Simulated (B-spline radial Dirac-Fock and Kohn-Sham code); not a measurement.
Method: Dirac-Fock ΔSCF + Breit + QED. Computed with a radial atomic solver. Correlation energy is missing from these numbers.

Question: Identify the element and charge state from the binding energies below (tabulated ground configuration; the least bound level is included).

```
level  binding energy (eV)
   1s             107552.1
   2s              22790.0
2p3/2              18998.3
3p3/2               7111.3
3d3/2               6620.4
3d5/2               6467.3
   4s               4038.8
```

Answer: Ra⁵⁹⁺: Z = 88 with 29 electrons, [Ar] 3d10 4s1. The hydrogen-like estimate √(E/Ry) = 88.9 for the K level lies 0.9 above Z (screening lowers it, relativity raises it); the outermost level, at 4038.8 eV, fixes the charge.

Question: An atom or ion in its tabulated ground configuration has these computed binding energies (the last is its least bound level). Which is it?

| level | binding energy (eV) |
| --- | --- |
| K | 36876.5 |
| L1 | 6588.1 |
| L2 | 6232.5 |
| M3 | 1811.6 |
| M4 | 1559.1 |
| M5 | 1544.3 |
| N1 | 914.6 |

Answer: Cs²⁶⁺: Z = 55 with 29 electrons, [Ar] 3d10 4s1. The hydrogen-like estimate √(E/Ry) = 52.1 for the K level lies 2.9 below Z (screening lowers it, relativity raises it); the outermost level, at 914.6 eV, fixes the charge.

Question: Identify the element and charge state from the binding energies below (tabulated ground configuration; the least bound level is included).

```
level  binding energy (eV)
   1s             116907.5
   2s              27363.9
2p1/2              26661.2
2p3/2              23180.5
   3s              11031.6
   3p              10174.6
```

Answer: Th⁷⁶⁺: Z = 90 with 14 electrons, [Ne] 3s2 3p2. The hydrogen-like estimate √(E/Ry) = 92.7 for the K level lies 2.7 above Z (screening lowers it, relativity raises it); the outermost level, at 10174.6 eV, fixes the charge.

Question: An atom or ion in its tabulated ground configuration has these computed binding energies (the last is its least bound level). Which is it?

| level | binding energy (eV) |
| --- | --- |
| K | 22271.7 |
| L3 | 2995.4 |
| M2 | 638.4 |
| M3 | 615.8 |
| M4 | 435.5 |
| N1 | 217.8 |
| N3 | 177.2 |

Answer: Ru⁸⁺: Z = 44 with 36 electrons, [Ar] 3d10 4s2 4p6. The hydrogen-like estimate √(E/Ry) = 40.5 for the K level lies 3.5 below Z (screening lowers it, relativity raises it); the outermost level, at 177.2 eV, fixes the charge.
